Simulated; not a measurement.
S V, 12 electrons, occupied as [He] 2s2 2p5.75 3s2 3d0.25 (fractional occupations, a model configuration).

All-electron calculation, Dirac Kohn-Sham, Wu-Cohen GGA, spin-unpolarised, spherical densities, point nucleus; open shells fill j = l - 1/2 first. Program: a radial shooting solver on a logarithmic mesh with Libxc functionals.

Energy parts (eV):
part                      energy
total                 -10690.999
kinetic                10742.148
electron-nucleus      -24744.973
Hartree                 3947.375
exchange-correlation    -635.550

Orbitals (lengths in bohr, moments of r in powers of bohr; <r^-3> diverges for s and p1/2; r(90%) holds 90 % of the orbital's charge):
[
 {"orbital": "1s1/2", "occ.": "2", "eigenvalue (eV)": "-2476.605", "<r^2>": "0.01264", "r(90%)": "0.173", "<r^-3>": "-"},
 {"orbital": "2s1/2", "occ.": "2", "eigenvalue (eV)": "-277.1624", "<r^2>": "0.2677", "r(90%)": "0.743", "<r^-3>": "-"},
 {"orbital": "2p1/2", "occ.": "2", "eigenvalue (eV)": "-223.8831", "<r^2>": "0.2348", "r(90%)": "0.721", "<r^-3>": "-"},
 {"orbital": "2p3/2", "occ.": "3.75", "eigenvalue (eV)": "-222.5809", "<r^2>": "0.2370", "r(90%)": "0.725", "<r^-3>": "82.93"},
 {"orbital": "3s1/2", "occ.": "2", "eigenvalue (eV)": "-67.5198", "<r^2>": "2.381", "r(90%)": "2.13", "<r^-3>": "-"},
 {"orbital": "3d3/2", "occ.": "0.25", "eigenvalue (eV)": "-37.4828", "<r^2>": "3.468", "r(90%)": "2.68", "<r^-3>": "0.7533"},
 {"orbital": "3d5/2", "occ.": "0", "eigenvalue (eV)": "-37.4712", "<r^2>": "3.471", "r(90%)": "2.68", "<r^-3>": "0.7507"}
]

The highest occupied level is 3d3/2 at -37.483 eV. Summed over all electrons, <r^2> = 7.547 bohr^2, which gives a Langevin (diamagnetic) susceptibility term of -5.98 x 10^-6 cm^3/mol. The density falls to 0.001 e/bohr^3 at r = 2.87 bohr.

Timing: the calculation behind this took 0.06 s (wall time) on one thread (processor not recorded).
